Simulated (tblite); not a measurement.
Compound: C₅H₆BCl₂O (doublet state).
Bonds: Cl1–B2, B2–Cl3, B2–C4, C4–C5, C5–C6 (double), C6–O7, O7–C8, C8–C9, C4–C9. Hydrogens: H10 on C5; H11 on C6; H12, H13 on C8; H14, H15 on C9.
Bond orders are those of one Lewis drawing.

Computed with GFN2-xTB (tblite), gas phase: L-BFGS steps from a force-field or distance-geometry start until the largest atomic force falls under 0.01 eV/Å.

Step 25: E = -766.4816 eV
```
atom  x, y, z in Å  |  force x, y, z in eV/Å
Cl1     2.9886    1.7828    0.2888    0.004   0.016  -0.169
B2      2.2380    0.3928   -0.4063   -0.007  -0.161  -0.197
Cl3     3.1183   -0.5811   -1.5514    0.081   0.070   0.267
C4      0.7737    0.0330   -0.0710    0.018   0.029  -0.128
C5      0.4020   -1.0386    0.7289   -0.035  -0.081   0.167
C6     -0.8678   -1.1446    1.2452    0.036  -0.126   0.052
O7     -1.8955   -0.3684    0.8648    0.062   0.087  -0.077
C8     -1.6857    0.2199   -0.4101   -0.021  -0.025   0.031
C9     -0.3422    0.9342   -0.5414    0.042  -0.004   0.111
H10     1.1479   -1.7280    1.0873    0.043  -0.022  -0.010
H11    -1.1266   -1.8431    2.0232   -0.028  -0.015   0.043
H12    -2.5171    0.9043   -0.5742   -0.052   0.017   0.006
H13    -1.7263   -0.5978   -1.1386   -0.017   0.037  -0.188
H14    -0.3310    1.8663    0.0282   -0.051   0.070   0.036
H15    -0.1808    1.1762   -1.5950   -0.076   0.108   0.055
```

Step 26: E = -766.4919 eV
```
atom  x, y, z in Å  |  force x, y, z in eV/Å
Cl1     2.9849    1.8031    0.2493   -0.021  -0.014  -0.191
B2      2.2315    0.3946   -0.4094    0.078  -0.187  -0.191
Cl3     3.1171   -0.6133   -1.5291    0.043   0.116   0.307
C4      0.7712    0.0372   -0.0625    0.068   0.131  -0.183
C5      0.4027   -1.0378    0.7312   -0.118  -0.155   0.193
C6     -0.8732   -1.1527    1.2373    0.142  -0.167   0.154
O7     -1.8972   -0.3693    0.8665    0.125   0.089  -0.178
C8     -1.6789    0.2211   -0.4077   -0.098  -0.045   0.078
C9     -0.3427    0.9416   -0.5328    0.100  -0.032   0.170
H10     1.1579   -1.7243    1.0810   -0.049  -0.015  -0.002
H11    -1.1409   -1.8558    2.0096    0.022  -0.010   0.028
H12    -2.5110    0.8973   -0.5744   -0.162   0.115  -0.028
H13    -1.7114   -0.5937   -1.1363   -0.021  -0.028  -0.224
H14    -0.3374    1.8715    0.0379   -0.035   0.094   0.076
H15    -0.1768    1.1884   -1.5824   -0.076   0.108  -0.007
```

Step 27: E = -766.5088 eV
```
atom  x, y, z in Å  |  force x, y, z in eV/Å
Cl1     2.9700    1.8315    0.1859   -0.047  -0.048  -0.224
B2      2.2209    0.3927   -0.4206    0.171  -0.185  -0.118
Cl3     3.1191   -0.6635   -1.4860    0.029   0.141   0.302
C4      0.7672    0.0400   -0.0552    0.119   0.231  -0.209
C5      0.4046   -1.0375    0.7363   -0.191  -0.215   0.171
C6     -0.8791   -1.1665    1.2272    0.262  -0.156   0.252
O7     -1.8967   -0.3711    0.8668    0.175   0.044  -0.276
C8     -1.6701    0.2235   -0.4049   -0.177  -0.054   0.096
C9     -0.3427    0.9518   -0.5188    0.139  -0.046   0.206
H10     1.1761   -1.7144    1.0748   -0.175  -0.029   0.012
H11    -1.1604   -1.8754    1.9907    0.087  -0.005   0.015
H12    -2.5035    0.8903   -0.5748   -0.284   0.218  -0.054
H13    -1.6913   -0.5841   -1.1389   -0.029  -0.106  -0.237
H14    -0.3454    1.8762    0.0576   -0.010   0.119   0.143
H15    -0.1731    1.2144   -1.5618   -0.070   0.092  -0.079
```

**Question.** Estimate the geometry and energy of step 28. (The exact step hangs on the optimiser's Hessian estimate; all steps are aligned on step 27, rigid shifts and turns removed.)

**Answer.** E = -766.5326 eV, largest force 0.447 eV/Å
```
atom  x, y, z in Å  |  force x, y, z in eV/Å
Cl1     2.9465    1.8712    0.0932   -0.088  -0.142  -0.282
B2      2.2080    0.3866   -0.4396    0.257  -0.127   0.025
Cl3     3.1215   -0.7331   -1.4187    0.040   0.163   0.269
C4      0.7629    0.0443   -0.0474    0.144   0.246  -0.161
C5      0.4065   -1.0392    0.7442   -0.185  -0.191   0.063
C6     -0.8834   -1.1868    1.2171    0.324  -0.059   0.302
O7     -1.8919   -0.3741    0.8648    0.175  -0.077  -0.318
C8     -1.6606    0.2271   -0.4018   -0.224  -0.039   0.036
C9     -0.3414    0.9662   -0.4981    0.118  -0.007   0.173
H10     1.1990   -1.7015    1.0689   -0.308  -0.065   0.025
H11    -1.1842   -1.9057    1.9664    0.164   0.030  -0.014
H12    -2.4979    0.8849   -0.5781   -0.335   0.252  -0.044
H13    -1.6641   -0.5706   -1.1477   -0.046  -0.137  -0.184
H14    -0.3555    1.8835    0.0886    0.022   0.100   0.210
H15    -0.1699    1.2552   -1.5335   -0.059   0.052  -0.101
```

The energy changes by -0.0238 eV. The first-order estimate −F·Δx gives -0.0321 eV and the mean of the old and new forces, exact on a quadratic surface, -0.0236 eV. The step makes an angle of 80° with the force vector and moves no atom by more than 0.104 Å.

What follows is the cost of the whole relaxation. Time: 0.67 s. Hardware: one thread, Arm Neoverse V2 (aarch64), no GPU, shared host with 96 logical CPUs at a one-minute load of 55.
